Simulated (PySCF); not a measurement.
$^{15}$N chemical shifts

Theoretical values (PySCF 2.14): PBE0/pcSseg-1 with gauge-including orbitals, structure optimised with GFN2-xTB. Gas phase, non-relativistic Hamiltonian, one conformer, equivalent nuclei averaged.

Shieldings were converted by a linear fit to measured shifts: $^{15}$N: δ = -148.07 − 0.921σ (rms 6.3 ppm, 71 shifts vs CH3NO2, solution or neat liquid). A few per cent of atoms miss by over 2 rms, more outside the fitted compound classes.

Give the $^{15}$N shifts of `N[SiH](N)[C@@H]1CCCO1`, `CCn1cc(Cl)cn1`, `C=CN1CCCC1`, `CCC(=O)[Si@H](N)NC`, `CCC[Si@H](N)NC=O`.

Results:


| compound | environment | δ (ppm) |
| --- | --- | --- |
| [NH2:1][SiH:2]([NH2:3])[C@@H:4]1[CH2:5][CH2:6][CH2:7][O:8]1 | N3: nitrogen bonded to Si, 2 H | -378.7 |
| [NH2:1][SiH:2]([NH2:3])[C@@H:4]1[CH2:5][CH2:6][CH2:7][O:8]1 | N1: nitrogen bonded to Si, 2 H | -379.1 |
| [CH3:1][CH2:2][n:3]1[cH:4][c:5]([Cl:6])[cH:7][n:8]1 | N8: pyridine-type nitrogen of an azole | -75.3 |
| [CH3:1][CH2:2][n:3]1[cH:4][c:5]([Cl:6])[cH:7][n:8]1 | N3: pyrrole-type ring nitrogen | -174.0 |
| C=CN1CCCC1 | enamine nitrogen | -307.3 |
| [CH3:1][CH2:2][C:3](=[O:4])[Si@H:5]([NH2:6])[NH:7][CH3:8] | N6: nitrogen bonded to Si, 2 H | -368.9 |
| [CH3:1][CH2:2][C:3](=[O:4])[Si@H:5]([NH2:6])[NH:7][CH3:8] | N7: nitrogen bonded to C, Si, H | -376.9 |
| [CH3:1][CH2:2][CH2:3][Si@H:4]([NH2:5])[NH:6][CH:7]=[O:8] | N6: amide-type nitrogen | -268.0 |
| [CH3:1][CH2:2][CH2:3][Si@H:4]([NH2:5])[NH:6][CH:7]=[O:8] | N5: nitrogen bonded to Si, 2 H | -377.3 |

Time and hardware: 5 timed runs behind this (PBE0/pcSseg-1 NMR shielding; inputs of 15 to 20 atoms) took 19 to 38 s of wall time each (median 24 s), on one thread of AMD EPYC 9B45 or Arm Neoverse V2 (where recorded). Some hosts were shared, so the times are rough.
